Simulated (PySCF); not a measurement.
PySCF job for B(Cl)(Me)(NCO) (C2H3BClNO), SMILES CB(Cl)N=C=O, CAM-B3LYP/def2-TZVP. Geometry: PBE0-D3(BJ)/def2-SVP. The structure was generated by enumeration, and PubChem lists no compound with its InChIKey, so it may never have been made. Other conformers were not sampled.

```python
import numpy as np
from pyscf import gto, scf, dft, lo
from pyscf.data import radii
from pyscf.prop.polarizability import rks as pol

mol = gto.M(
    atom='''
    B     0.18521904   -0.33762828    0.62415668
    Cl    1.84033135   -0.45917039    0.00553687
    C    -0.18239685   -0.95718984    2.00810037
    H    -0.36198735   -2.03766062    1.85886451
    H    -1.10141226   -0.52815951    2.43126696
    H     0.64012242   -0.87636679    2.73291479
    N    -0.77088556    0.29912270   -0.19890841
    C    -1.40611822    0.86952695   -1.03928630
    O    -2.05764523    1.42104295   -1.83231023
    ''',
    basis='def2-TZVP',
    charge=0,
    spin=0,
    max_memory=1600,
    verbose=4,
)
mf = dft.RKS(mol, xc='cam-b3lyp').density_fit(auxbasis='def2-universal-jkfit')
mf.grids.level = 3
mf.conv_tol = 1e-10
mf.max_cycle = 100
mf.kernel()
mf.analyze()

# [left out here: the lines that compute and print the populations, bond orders and multipoles]
```

It prints:

```
PySCF version 2.14.0

[INPUT] verbose = 4
[INPUT] num. atoms = 9
[INPUT] num. electrons = 52
[INPUT] charge = 0
[INPUT] spin (= nelec alpha-beta = 2S) = 0
[INPUT] symmetry False subgroup None
[INPUT] Mole.unit = angstrom
[INPUT] Symbol           X                Y                Z      unit          X                Y                Z       unit  Magmom
[INPUT]  1 B      0.185219040000  -0.337628280000   0.624156680000 AA    0.350013258655  -0.638024981108   1.179485184018 Bohr   0.0
[INPUT]  2 Cl     1.840331350000  -0.459170390000   0.005536870000 AA    3.477722229951  -0.867706281610   0.010463167887 Bohr   0.0
[INPUT]  3 C     -0.182396850000  -0.957189840000   2.008100370000 AA   -0.344680092483  -1.808826646816   3.794759729938 Bohr   0.0
[INPUT]  4 H     -0.361987350000  -2.037660620000   1.858864510000 AA   -0.684056952057  -3.850620506611   3.512744826574 Bohr   0.0
[INPUT]  5 H     -1.101412260000  -0.528159510000   2.431266960000 AA   -2.081367521638  -0.998076823984   4.594428690104 Bohr   0.0
[INPUT]  6 H      0.640122420000  -0.876366790000   2.732914790000 AA    1.209656059994  -1.656093217764   5.164460474873 Bohr   0.0
[INPUT]  7 N     -0.770885560000   0.299122700000  -0.198908410000 AA   -1.456762581782   0.565259980640  -0.375882418773 Bohr   0.0
[INPUT]  8 C     -1.406118220000   0.869526950000  -1.039286300000 AA   -2.657178334561   1.643167793428  -1.963966472013 Bohr   0.0
[INPUT]  9 O     -2.057645230000   1.421042950000  -1.832310230000 AA   -3.888385946218   2.685381986744  -3.462564509939 Bohr   0.0

nuclear repulsion = 233.425123350012
number of shells = 80
number of NR pGTOs = 317
number of NR cGTOs = 210
basis = def2-TZVP
ecp = {}


[settings echo left out]
init E= -694.045748966658
  HOMO = -0.344770720076249  LUMO = -0.0585415849147068  gap/eV = 7.78869
cycle= 1 E= -693.028895759498  delta_E= 1.02  |g|= 0.796  |ddm|= 2.59
  HOMO = -0.325892522965236  LUMO = -0.0312194512900845  gap/eV = 8.01846
cycle= 2 E= -692.877761844894  delta_E= 0.151  |g|= 1.27  |ddm|= 1.01
  HOMO = -0.361590844616201  LUMO = -0.0160239915872395  gap/eV = 9.40335
cycle= 3 E= -693.148753865848  delta_E= -0.271  |g|= 0.202  |ddm|= 0.63
  HOMO = -0.373277259601841  LUMO = -0.017022712195633  gap/eV = 9.69418
cycle= 4 E= -693.156126400066  delta_E= -0.00737  |g|= 0.061  |ddm|= 0.13
  HOMO = -0.371185999102259  LUMO = -0.0142026661305792  gap/eV = 9.71401
cycle= 5 E= -693.156794034963  delta_E= -0.000668  |g|= 0.0192  |ddm|= 0.0395
  HOMO = -0.371713951911115  LUMO = -0.0148925777464726  gap/eV = 9.70960
cycle= 6 E= -693.156872989555  delta_E= -7.9e-05  |g|= 0.00335  |ddm|= 0.0141
  HOMO = -0.371521337871791  LUMO = -0.014482614926429  gap/eV = 9.71552
cycle= 7 E= -693.156876230846  delta_E= -3.24e-06  |g|= 0.000621  |ddm|= 0.00369
  HOMO = -0.371594376501555  LUMO = -0.0145965397753471  gap/eV = 9.71441
cycle= 8 E= -693.156876403473  delta_E= -1.73e-07  |g|= 0.000344  |ddm|= 0.00106
  HOMO = -0.371597388790862  LUMO = -0.0145631196882263  gap/eV = 9.71540
cycle= 9 E= -693.156876445345  delta_E= -4.19e-08  |g|= 8.48e-05  |ddm|= 0.000356
  HOMO = -0.371589729608943  LUMO = -0.0145578557798629  gap/eV = 9.71533
cycle= 10 E= -693.156876450548  delta_E= -5.2e-09  |g|= 4.24e-05  |ddm|= 0.000149
  HOMO = -0.371595763432812  LUMO = -0.0145594497677237  gap/eV = 9.71545
cycle= 11 E= -693.156876451415  delta_E= -8.67e-10  |g|= 9.63e-06  |ddm|= 6.25e-05
  HOMO = -0.37159526420874  LUMO = -0.0145591246770138  gap/eV = 9.71545
cycle= 12 E= -693.156876451464  delta_E= -4.96e-11  |g|= 4.87e-06  |ddm|= 1.81e-05
  HOMO = -0.37159566161501  LUMO = -0.0145589859847348  gap/eV = 9.71546
Extra cycle  E= -693.156876451466  delta_E= -1.82e-12  |g|= 5.64e-06  |ddm|= 6.26e-06
converged SCF energy = -693.156876451466
**** SCF Summaries ****
Total Energy =                        -693.156876451465905
Nuclear Repulsion Energy =             233.425123350011802
One-electron Energy =                -1414.045833687893946
Two-electron Energy =                  487.463833886416296
Two-electron Coulomb Energy =          547.206114278141172
DFT Exchange-Correlation Energy =      -59.742280391724890
HOMO-LUMO gap [eV] =                     9.715462803872946
**** MO energy ****
MO #1   energy= -101.594484450963  occ= 2
MO #2   energy= -19.2650615822806  occ= 2
MO #3   energy= -14.425234624263   occ= 2
MO #4   energy= -10.4122493816626  occ= 2
MO #5   energy= -10.2400173722271  occ= 2
MO #6   energy= -9.5298132598451   occ= 2
MO #7   energy= -7.28970535817274  occ= 2
MO #8   energy= -7.28571408159116  occ= 2
MO #9   energy= -7.28385328476376  occ= 2
MO #10  energy= -6.91033697432432  occ= 2
MO #11  energy= -1.20993242455738  occ= 2
MO #12  energy= -1.04515065413378  occ= 2
MO #13  energy= -0.925021039455849 occ= 2
MO #14  energy= -0.80240319076956  occ= 2
MO #15  energy= -0.718777934502576 occ= 2
MO #16  energy= -0.596959987455974 occ= 2
MO #17  energy= -0.564257960523152 occ= 2
MO #18  energy= -0.562673448250857 occ= 2
[...]
pop of  1 Cl 2py          1.99991
pop of  1 Cl 2pz          1.99992
pop of  1 Cl 3px          1.52600
pop of  1 Cl 3py          1.86219
pop of  1 Cl 3pz          1.87539
pop of  1 Cl 4px          0.00338
pop of  1 Cl 4py          0.00126
pop of  1 Cl 4pz          0.00262
pop of  1 Cl 5px          0.00018
pop of  1 Cl 5py          0.00008
pop of  1 Cl 5pz          0.00010
pop of  1 Cl 6px          0.00006
pop of  1 Cl 6py          0.00008
pop of  1 Cl 6pz          0.00015
pop of  1 Cl 3dxy         0.00241
pop of  1 Cl 3dyz         0.00046
pop of  1 Cl 3dz^2        0.00191
pop of  1 Cl 3dxz         0.00469
pop of  1 Cl 3dx2-y2      0.00675
pop of  1 Cl 4dxy         0.00013
pop of  1 Cl 4dyz         0.00003
pop of  1 Cl 4dz^2        0.00012
pop of  1 Cl 4dxz         0.00022
pop of  1 Cl 4dx2-y2      0.00006
pop of  1 Cl 4f-3         0.00016
pop of  1 Cl 4f-2         0.00009
pop of  1 Cl 4f-1         0.00001
pop of  1 Cl 4f+0         0.00018
pop of  1 Cl 4f+1         0.00018
pop of  1 Cl 4f+2         0.00031
pop of  1 Cl 4f+3         0.00033
pop of  2 C 1s            1.99988
pop of  2 C 2s            1.02218
pop of  2 C 3s            0.00204
pop of  2 C 4s            0.00117
pop of  2 C 5s            0.00005
pop of  2 C 2px           1.13292
pop of  2 C 2py           1.13142
pop of  2 C 2pz           1.15698
pop of  2 C 3px           0.00311
pop of  2 C 3py           0.00170
pop of  2 C 3pz           0.00191
pop of  2 C 4px           0.00035
pop of  2 C 4py           0.00013
pop of  2 C 4pz           0.00037
pop of  2 C 3dxy          0.00059
pop of  2 C 3dyz          0.00056
pop of  2 C 3dz^2         0.00077
pop of  2 C 3dxz          0.00115
pop of  2 C 3dx2-y2       0.00119
pop of  2 C 4dxy          0.00010
pop of  2 C 4dyz          0.00012
pop of  2 C 4dz^2         0.00018
pop of  2 C 4dxz          0.00052
pop of  2 C 4dx2-y2       0.00025
pop of  2 C 4f-3          0.00051
pop of  2 C 4f-2          0.00016
pop of  2 C 4f-1          0.00035
pop of  2 C 4f+0          0.00025
pop of  2 C 4f+1          0.00037
pop of  2 C 4f+2          0.00066
pop of  2 C 4f+3          0.00007
pop of  3 H 1s            0.84780
pop of  3 H 2s            0.00365
pop of  3 H 3s            0.00223
pop of  3 H 2px           0.00005
pop of  3 H 2py           0.00067
pop of  3 H 2pz           0.00006
pop of  4 H 1s            0.86323
pop of  4 H 2s            0.00376
pop of  4 H 3s            0.00224
pop of  4 H 2px           0.00048
pop of  4 H 2py           0.00012
pop of  4 H 2pz           0.00014
pop of  5 H 1s            0.85721
pop of  5 H 2s            0.00389
pop of  5 H 3s            0.00229
pop of  5 H 2px           0.00036
pop of  5 H 2py           0.00003
pop of  5 H 2pz           0.00035
pop of  6 N 1s            1.99991
pop of  6 N 2s            1.16138
pop of  6 N 3s            0.00569
pop of  6 N 4s            0.00082
pop of  6 N 5s            0.00010
pop of  6 N 2px           1.37658
pop of  6 N 2py           1.37904
pop of  6 N 2pz           1.34378
pop of  6 N 3px           0.00571
pop of  6 N 3py           0.00373
pop of  6 N 3pz           0.00451
pop of  6 N 4px           0.00067
pop of  6 N 4py           0.00047
pop of  6 N 4pz           0.00092
pop of  6 N 3dxy          0.00137
pop of  6 N 3dyz          0.00213
pop of  6 N 3dz^2         0.00110
pop of  6 N 3dxz          0.00266
pop of  6 N 3dx2-y2       0.00038
pop of  6 N 4dxy          0.00014
pop of  6 N 4dyz          0.00018
pop of  6 N 4dz^2         0.00021
pop of  6 N 4dxz          0.00019
pop of  6 N 4dx2-y2       0.00015
pop of  6 N 4f-3          0.00036
pop of  6 N 4f-2          0.00113
pop of  6 N 4f-1          0.00044
pop of  6 N 4f+0          0.00046
pop of  6 N 4f+1          0.00071
pop of  6 N 4f+2          0.00061
pop of  6 N 4f+3          0.00029
pop of  7 C 1s            1.99989
pop of  7 C 2s            0.78662
pop of  7 C 3s            0.01404
pop of  7 C 4s            0.00184
pop of  7 C 5s            0.00039
pop of  7 C 2px           0.88162
pop of  7 C 2py           0.84160
pop of  7 C 2pz           0.88350
pop of  7 C 3px           0.00983
pop of  7 C 3py           0.00837
pop of  7 C 3pz           0.01224
pop of  7 C 4px           0.00079
pop of  7 C 4py           0.00041
pop of  7 C 4pz           0.00089
pop of  7 C 3dxy          0.00231
pop of  7 C 3dyz          0.00258
pop of  7 C 3dz^2         0.00552
pop of  7 C 3dxz          0.00243
pop of  7 C 3dx2-y2       0.00366
pop of  7 C 4dxy          0.00012
pop of  7 C 4dyz          0.00017
pop of  7 C 4dz^2         0.00024
pop of  7 C 4dxz          0.00016
pop of  7 C 4dx2-y2       0.00016
pop of  7 C 4f-3          0.00058
pop of  7 C 4f-2          0.00263
pop of  7 C 4f-1          0.00121
pop of  7 C 4f+0          0.00080
pop of  7 C 4f+1          0.00158
pop of  7 C 4f+2          0.00097
pop of  7 C 4f+3          0.00047
pop of  8 O 1s            1.99994
pop of  8 O 2s            1.65035
pop of  8 O 3s            0.01064
pop of  8 O 4s            0.00057
pop of  8 O 5s            0.00007
pop of  8 O 2px           1.56805
pop of  8 O 2py           1.53895
pop of  8 O 2pz           1.54464
pop of  8 O 3px           0.00378
pop of  8 O 3py           0.00346
pop of  8 O 3pz           0.00349
pop of  8 O 4px           0.00029
pop of  8 O 4py           0.00024
pop of  8 O 4pz           0.00036
pop of  8 O 3dxy          0.00335
pop of  8 O 3dyz          0.00458
pop of  8 O 3dz^2         0.00345
pop of  8 O 3dxz          0.00562
pop of  8 O 3dx2-y2       0.00218
pop of  8 O 4dxy          0.00020
pop of  8 O 4dyz          0.00027
pop of  8 O 4dz^2         0.00015
pop of  8 O 4dxz          0.00035
pop of  8 O 4dx2-y2       0.00009
pop of  8 O 4f-3          0.00011
pop of  8 O 4f-2          0.00050
pop of  8 O 4f-1          0.00021
pop of  8 O 4f+0          0.00015
pop of  8 O 4f+1          0.00029
pop of  8 O 4f+2          0.00018
pop of  8 O 4f+3          0.00009
 [note: PySCF takes these on meta-Lowdin orbitals]
 ** Mulliken atomic charges  **
charge of    0B =      0.26264
charge of    1Cl =     -0.10207
charge of    2C =     -0.46199
charge of    3H =      0.14554
charge of    4H =      0.13003
charge of    5H =      0.13586
charge of    6N =     -0.29581
charge of    7C =      0.53239
charge of    8O =     -0.34659
Dipole moment(X, Y, Z, Debye): -0.20175, -0.82098,  1.63474
Mulliken charges [ 0.079  -0.1378 -0.367   0.1441  0.1351  0.1415 -0.0613  0.2519 -0.1854] spin [0. 0. 0. 0. 0. 0. 0. 0. 0.]
lowdin charges [-0.9824  0.5637 -0.2645  0.1648  0.1485  0.1516  0.2886 -0.2716  0.2014] spin [0. 0. 0. 0. 0. 0. 0. 0. 0.]
meta_lowdin charges [ 0.2626 -0.1021 -0.462   0.1455  0.13    0.1359 -0.2958  0.5324 -0.3466] spin [0. 0. 0. 0. 0. 0. 0. 0. 0.]
IAO charges [ 0.3335 -0.1009 -0.5859  0.1744  0.1593  0.1653 -0.3674  0.5799 -0.3583] spin [0. 0. 0. 0. 0. 0. 0. 0. 0.]
bond order B1-Cl2: Mayer 1.360, Wiberg (Lowdin) 2.081
bond order B1-C3: Mayer 1.054, Wiberg (Lowdin) 1.359
bond order Cl2-C3: Mayer -0.031, Wiberg (Lowdin) 0.107
bond order B1-H4: Mayer 0.035, Wiberg (Lowdin) 0.142
bond order C3-H4: Mayer 0.931, Wiberg (Lowdin) 0.835
bond order B1-H5: Mayer 0.007, Wiberg (Lowdin) 0.122
bond order C3-H5: Mayer 0.958, Wiberg (Lowdin) 0.861
bond order B1-H6: Mayer 0.014, Wiberg (Lowdin) 0.124
bond order C3-H6: Mayer 0.954, Wiberg (Lowdin) 0.859
bond order B1-N7: Mayer 1.201, Wiberg (Lowdin) 1.509
bond order Cl2-N7: Mayer -0.047, Wiberg (Lowdin) 0.103
bond order C3-N7: Mayer -0.040, Wiberg (Lowdin) 0.118
bond order B1-C8: Mayer 0.067, Wiberg (Lowdin) 0.362
bond order N7-C8: Mayer 2.118, Wiberg (Lowdin) 2.319
bond order N7-O9: Mayer 0.188, Wiberg (Lowdin) 0.269
bond order C8-O9: Mayer 2.139, Wiberg (Lowdin) 2.848
dipole / D [-0.2017 -0.821   1.6347] traceless quadrupole (Buckingham) / D A [[-3.4612  3.9994 -4.0143]
 [ 3.9994  2.4281  2.5019]
 [-4.0143  2.5019  1.0331]]
ESP charges [ 0.4887 -0.188  -0.5859  0.1608  0.159   0.1495 -0.4003  0.5607 -0.3446]
Isotropic polarizability 58.6132459802
Polarizability anisotropy 15.5664985663
 [note: PySCF forms this from the diagonal elements alone, so it depends on the molecule's orientation. The off-diagonal elements are large here (xy -11.74, xz 9.95, yz -13.92 bohr^3), and the true, rotation-invariant anisotropy is much larger]
```

The run converged.

Cost: about 100 core-seconds (a rough figure).
